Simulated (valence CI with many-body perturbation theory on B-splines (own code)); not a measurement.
**Run record, Hs75+**

Calculated by configuration interaction combined with many-body perturbation theory (CI+MBPT): five valence electrons over a frozen Dirac-Fock core [Ar] 3d10, radial functions for each j: 6 s, 6 p, 5 d, 3 f, 1 g, with the one-electron correlation potential Σ1 (screened to all orders), the two-electron term Σ2, the three-electron term Σ3, Breit, model QED; selected single and double excitations, second order for the rest, scaled by the run's own slope (own B-spline code, finite nucleus).

Command, and the settings that its task file holds:

```sh
python run_cv.py task.json out
```

```
atom Hs  Z=108  mass_number=269  rms_radius_fm=5.9666
core [Ar] 3d10
valence 4s2 4p3
avg = 0
basis = S
breit = 1
cap = 10000
capref = 1200
cscale = 1
de = 0.0
dress = 0
eps = 2e-08
extrap = 1
h = 0.27
hh = 1
l2 = 3
lcore = 6
maxit = 60
n2 = 5
natural = 1
nlev = 20
nno = [3, 3, 3, 2, 1]
nroot = 26
nsp = [3, 3, 2, 1, 0]
pt2 = 1
qed = 1
rpa = 1
s1 = 1
s2 = 1
s3 = 1
screen = 1
tol = 2e-05
whole = 1
```

It took 32 s on 1 thread of Arm Neoverse V2, on a shared host.

Log. The first blocks belong to the next ion, which gives the ionisation energy. Fields: 2J, parity (1 odd), roots, reference size, generating configurations, candidates as configurations/state functions, variational space P, stored matrix elements, Davidson steps; e2 is the range of second-order energies in hartree. The first line gives the box (bohr), its intervals, the orbitals and the steps of their self-consistent field. Window is the range of levels sought, series limit the energy at which the first omitted orbital would enter, core excitation an estimate of the first excitation out of the core, left out the lowest levels not solved, and shifts from estimates the range by which levels moved from their first estimate, all in cm⁻¹.

```
rmax 1.5 intervals 54 orbitals 36 references ['4s2 4p3'] scf 2 t 0.5
2J=0 par=0 roots 2 ref 22 generators 5 cand 2465/3814 P 718/1000 nnz 0 it 0
2J=0 par=0 roots 2 ref 22 generators 8 cand 2462/4106 P 1145/1688 nnz 0 it 5
   second order: generators 11 cand 3637/6646 e2 -0.00002 -0.00001
reference levels 478, estimated 92, window 9586237 1/cm; series limit 21505670, core excitation 30634892
2J=3 par=1 roots 4 ref 38 generators 8 cand 6420/55379 P 927/3550 nnz 1.3e+06 it 4
2J=3 par=1 roots 4 ref 38 generators 16 cand 9246/98843 P 2023/9999 nnz 9.6e+06 it 5
   second order: generators 25 cand 10529/125991 e2 -0.00080 -0.00012
2J=3 par=0 roots 7 ref 72 generators 9 cand 6684/57679 P 891/3592 nnz 1.4e+06 it 5
2J=3 par=0 roots 7 ref 72 generators 23 cand 11850/129065 P 2038/9995 nnz 8.4e+06 it 9
   second order: generators 36 cand 12672/154262 e2 -0.00180 -0.00044
2J=5 par=0 roots 7 ref 80 generators 8 cand 6486/62950 P 831/3602 nnz 1.4e+06 it 5
2J=5 par=0 roots 7 ref 80 generators 25 cand 12999/176421 P 1929/9997 nnz 8.6e+06 it 9
   second order: generators 36 cand 13096/196589 e2 -0.00215 -0.00102
2J=5 par=1 roots 4 ref 39 generators 6 cand 6003/53343 P 817/3550 nnz 1.4e+06 it 4
2J=5 par=1 roots 4 ref 39 generators 15 cand 8641/107818 P 1854/9991 nnz 9.2e+06 it 5
   second order: generators 28 cand 12372/185434 e2 -0.00113 -0.00052
2J=1 par=1 roots 3 ref 23 generators 7 cand 5384/27680 P 1154/3526 nnz 1.2e+06 it 4
2J=1 par=1 roots 3 ref 23 generators 13 cand 8045/51689 P 2708/9996 nnz 8.3e+06 it 6
   second order: generators 25 cand 9815/69715 e2 -0.00010 -0.00005
2J=7 par=1 roots 3 ref 31 generators 8 cand 7414/78781 P 816/3537 nnz 1.4e+06 it 4
2J=7 par=1 roots 3 ref 31 generators 13 cand 9781/139213 P 1757/9984 nnz 9.5e+06 it 6
   second order: generators 28 cand 14256/235233 e2 -0.00179 -0.00043
2J=1 par=0 roots 5 ref 43 generators 9 cand 7206/40097 P 1194/3548 nnz 1.2e+06 it 4
2J=1 par=0 roots 5 ref 43 generators 19 cand 10370/66306 P 2711/9999 nnz 7.6e+06 it 5
   second order: generators 32 cand 10996/75746 e2 -0.00050 -0.00018
2J=7 par=0 roots 4 ref 65 generators 9 cand 8045/98194 P 738/3589 nnz 1.5e+06 it 4
2J=7 par=0 roots 4 ref 65 generators 16 cand 11268/161392 P 1682/9987 nnz 9.3e+06 it 5
   second order: generators 30 cand 13008/209931 e2 -0.00329 -0.00108
2J=9 par=0 roots 2 ref 43 generators 6 cand 6316/68514 P 852/3550 nnz 1.5e+06 it 4
2J=9 par=0 roots 2 ref 43 generators 11 cand 8865/107207 P 1829/9991 nnz 9.3e+06 it 5
   second order: generators 26 cand 11611/167980 e2 -0.00141 -0.00062
left out: unestimated 13911182, estimated 10676292, shifts from estimates -91 to 3
operators 1.6
```

The Davidson iterations converged.

The last digits are not significant, and no measured levels were compared; by estimate large intervals hold to a few tenths of a per cent, small ones and those within an open d or f shell to about a per cent. Among the levels kept, up to 470 cm⁻¹ of a level comes from second order outside the variational space, and about a tenth of that is noise between levels of different J, which matters for small intervals.

```yaml
Valence_energy: -1262.611 hartree
Ionisation_energy: "5977.5 eV (NIST: 5980 ± 100 eV (theoretical))"
Reference_configurations_for_the_orbitals: 4s2 4p3
Radial_orbitals: 36
Box_radius: 1.508 bohr
Largest_variational_space: 9999
Lowest_levels: (4s^2 4p1/2^2 4p3/2) J=3/2 0.00, (4s^2 4p1/2^2 4d3/2) J=3/2 2279.4, (4s^2 4p1/2^2 4d5/2) J=5/2 3531.9, (4s^2 4p1/2^2 4f5/2) J=5/2 5964.1, (4s^2 4p1/2 4p3/2^2) J=3/2 6081.9, (4s^2 4p1/2 4p3/2^2) J=5/2 6159.3, (4s^2 4p1/2 4p3/2^2) J=1/2 6246.6, (4s^2 4p1/2^2 4f7/2) J=7/2 6372.4, (4s 4p1/2^2 4p3/2^2) J=5/2 7706.1, (4s 4p1/2^2 4p3/2^2) J=1/2 7917.1, (4s 4p1/2^2 4p3/2^2) J=3/2 7929.6, (4s^2 4p1/2 4p3/2 4d3/2) J=5/2 [a] 8341.9, (4s^2 4p1/2 4p3/2 4d3/2) J=3/2 [a] 8356.8, (4s^2 4p1/2 4p3/2 4d3/2) J=1/2 [a] 8357.0 × 10³ cm⁻¹
```

Levels are named by their leading jj configuration (3d3/2^4 stands for four electrons in 3d with j = 3/2), which in mixed levels can hold well under half, so a name can repeat and another be missing. Letters in brackets count levels of one name in rising energy.
